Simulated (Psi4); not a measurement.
Someone meant to run HF/pcseg-1 run with Psi4 on CHF$_{2}$, doublet, at a GFN2-xTB geometry.

Psi4 was given this input:
```
memory 2 GB

molecule mol {
0 2
C     0.12096919   -0.00101675    0.94559543
F    -0.15253062    2.07050766   -0.43677287
F    -0.11393299   -2.07098896   -0.44616379
H     1.67235739    0.01043218    2.27285742
}

set {
  basis pcseg-1
  reference uhf
}

energy('scf')
print_variables()
```

It wrote (shortened):

```
   => Loading Basis Set <=

    Name: PCSEG-1
    Role: ORBITAL
    Keyword: BASIS

         ---------------------------------------------------------
                                   SCF
               by Justin Turney, Rob Parrish, Andy Simmonett
                          and Daniel G. A. Smith
                              UHF Reference
         ---------------------------------------------------------

  ==> Geometry <==

    Molecular point group: c1
    Full point group: C1

    Geometry (in Angstrom), charge = 0, multiplicity = 2:

       Center              X                  Y                   Z               Mass
    ------------   -----------------  -----------------  -----------------  -----------------
         C            0.158716922299    -0.000804394396     1.007091784111    12.000000000000
         F           -0.114782887701     2.070720015604    -0.375276515889    18.998403162730
         F           -0.076185257701    -2.070776604396    -0.384667435889    18.998403162730
         H            1.710105122299     0.010644535604     2.334353774111     1.007825032230

  Running in c1 symmetry.

  Rotational constants: A =      0.63032  B =      0.10272  C =      0.08942 [cm^-1]
  Rotational constants: A =  18896.37004  B =   3079.61308  C =   2680.62147 [MHz]
  Nuclear repulsion =   37.181956750100326

  Charge       = 0
  Multiplicity = 2
  Electrons    = 25
  Nalpha       = 13
  Nbeta        = 12

  ==> Algorithm <==

  SCF Algorithm Type is DF.
  DIIS enabled.
  MOM disabled.
  Fractional occupation disabled.
  Guess Type is SAD.
  Energy threshold   = 1.00e-06
  Density threshold  = 1.00e-06
  Integral threshold = 1.00e-12

  ==> Primary Basis <==

  Basis Set: PCSEG-1
    Blend: PCSEG-1
    Number of shells: 21
    Number of basis functions: 47
    Number of Cartesian functions: 50
    Spherical Harmonics?: true
    Max angular momentum: 2

   => Loading Basis Set <=

    Name: (PCSEG-1 AUX)
    Role: JKFIT
    Keyword: DF_BASIS_SCF

  ==> Integral Setup <==

  SCF_SUBTYPE=INCORE selected. In-core MEM_DF algorithm will be used.
  Using in-core AOs.

  ==> MemDFJK: Density-Fitted J/K Matrices <==

    J tasked:                   Yes
    K tasked:                   Yes
    wK tasked:                   No
    Algorithm:                 Core
    Schwarz Cutoff:           1E-12
    Mask sparsity (%):       9.4160
    Fitting Condition:        1E-10

   => Auxiliary Basis Set <=

  Basis Set: (PCSEG-1 AUX)
[...]
   @DF-UHF iter  37:  -236.60188664983073   -2.11711e-08   1.03757e-06 DIIS
   @DF-UHF iter  38:  -236.60188667220402   -2.23733e-08   7.52740e-07 DIIS
  Energy and wave function converged.

  ==> Post-Iterations <==

   @Spin Contamination Metric:   6.801124820E-01
   @S^2 Expected:                7.500000000E-01
   @S^2 Observed:                1.430112482E+00
   @S   Expected:                5.000000000E-01
   @S   Observed:                5.000000000E-01

    Orbital Energies [Eh]
    ---------------------

    Alpha Occupied:

[...]
      13A     -0.450113

    Alpha Virtual:

[...]
      47A      2.856366

    Beta Occupied:

[...]
    Beta Virtual:

[...]
    Final Occupation by Irrep:
              A
    DOCC [    12 ]
    SOCC [     1 ]
    NA   [    13 ]
    NB   [    12 ]

  @DF-UHF Final Energy:  -236.60188667220402

   => Energetics <=

    Nuclear Repulsion Energy =             37.1819567501003263
    One-Electron Energy =                -403.9150002920787870
    Two-Electron Energy =                 130.1311568697744576
    Total Energy =                       -236.6018866722040173

  UHF NO Occupations:
  HONO-2 :   11  A 1.9014658
  HONO-1 :   12  A 1.7889727
  HONO-0 :   13  A 1.0000000
  LUNO+0 :   14  A 0.2110273
  LUNO+1 :   15  A 0.0985342
  LUNO+2 :   16  A 0.0550592
  LUNO+3 :   17  A 0.0025684

Computation Completed

Properties will be evaluated at   0.000000,   0.000000,   0.000000 [a0]

Properties computed using the SCF density matrix

 Multipole Moments:

 ------------------------------------------------------------------------------------
     Multipole            Electronic (a.u.)      Nuclear  (a.u.)        Total (a.u.)
 ------------------------------------------------------------------------------------

 L = 1.  Multiply by 2.5417464519 to convert [e a0] to [Debye]
 Dipole X            :         -1.1618210            1.7833220            0.6215010
 Dipole Y            :         -0.0087966            0.0100323            0.0012357
 Dipole Z            :         -0.8683709            2.9052818            2.0369109
 Magnitude           :                                                    2.1296176

 ------------------------------------------------------------------------------------

  Variable Map:
  ----------------------------------------------------------------------------
[...]
  Array Variable Map:
  ----------------------------------------------------------------------------
[...]
[...]
```

Problem. Why isn't this the intended calculation, and what should change?

Solution. Coordinates in bohr were typed where the program reads ångström. The run ends without an error, but with the wrong result: -236.60189 Eh against -237.19645 Eh for the correct input (373.1 kcal/mol). Signs: nuclear repulsion 37.18 Eh in place of 70.26 Eh; <S^2> 1.43 in place of 0.76. Mend: convert the coordinates to ångström or declare the unit.
```diff
 0 2
-C     0.12096919   -0.00101675    0.94559543
-F    -0.15253062    2.07050766   -0.43677287
-F    -0.11393299   -2.07098896   -0.44616379
-H     1.67235739    0.01043218    2.27285742
+C     0.064014   -0.000538    0.500388
+F    -0.080716    1.095665   -0.231130
+F    -0.060291   -1.095920   -0.236100
+H     0.884973    0.005520    1.202744
 }
```
